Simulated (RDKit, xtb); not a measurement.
Species: methylselanylmethylselanylethane, C4H10Se2 (charge 0, singlet). SMILES: CC[Se]C[Se]C

Atoms: C1, C2, Se3, C4, Se5, C6, H7, H8, H9, H10, H11, H12, H13, H14, H15, H16. Bonds: C1-C2, C1-H7, C1-H8, C1-H9, C2-Se3, C2-H10, C2-H11, Se3-C4, C4-Se5, C4-H12, C4-H13, Se5-C6, C6-H14, C6-H15, C6-H16.

Optimised bond lengths (Å) and angles (degrees) at several levels: GFN-FF with xtb; UFF with RDKit; GFN2-xTB with xtb.

| coordinate | GFN-FF | UFF | GFN2-xTB |
|---|---|---|---|
| C1-C2 | 1.511 | … | 1.515 |
| C1-H7 | 1.092 | … | 1.088 |
| C1-H8 | 1.093 | … | 1.088 |
| C2-Se3 | 1.924 | … | 1.976 |
| C2-H10 | 1.094 | … | 1.092 |
| C2-H11 | 1.094 | … | 1.093 |
| Se3-C4 | 1.923 | … | 1.948 |
| C4-Se5 | 1.927 | … | 1.979 |
| C2-C1-H7 | 110.9 | … | 110.6 |
| C2-C1-H8 | 112.2 | … | 109.9 |

Problem. Fill in the missing entries.

Solution. 
- C1-C2, UFF: 1.520
- C1-H7, UFF: 1.111
- C1-H8, UFF: 1.110
- C2-Se3, UFF: 1.953
- C2-H10, UFF: 1.111
- C2-H11, UFF: 1.110
- Se3-C4, UFF: 1.950
- C4-Se5, UFF: 1.949
- C2-C1-H7, UFF: 110.1
- C2-C1-H8, UFF: 109.7
